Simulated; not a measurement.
Results of a calculation; reference values are marked as such.
Species: Db I. Configuration: [Rn] 5f14 6d2 7s2 6f1 (not the ground configuration). Level of theory: scalar-relativistic Kohn-Sham, PBEsol, spin-unpolarised, spherical densities, point nucleus (a radial shooting solver on a logarithmic mesh with Libxc functionals).

X-ray form factor f0, the Fourier transform of the density (f0(0) = 105):

| sin(theta)/lambda (1/angstrom) | f0 (electrons) |
|---|---|
| 0.05 | 102.676 |
| 0.1 | 99.360 |
| 0.15 | 94.875 |
| 0.2 | 90.021 |
| 0.25 | 85.161 |
| 0.3 | 80.435 |
| 0.4 | 71.667 |
| 0.5 | 64.103 |
| 0.6 | 57.797 |
| 0.8 | 48.204 |
| 1 | 41.332 |
| 1.25 | 34.987 |
| 1.5 | 29.995 |
| 2 | 22.149 |

The calculation behind this took 0.32 s of wall time on one thread (processor not recorded).
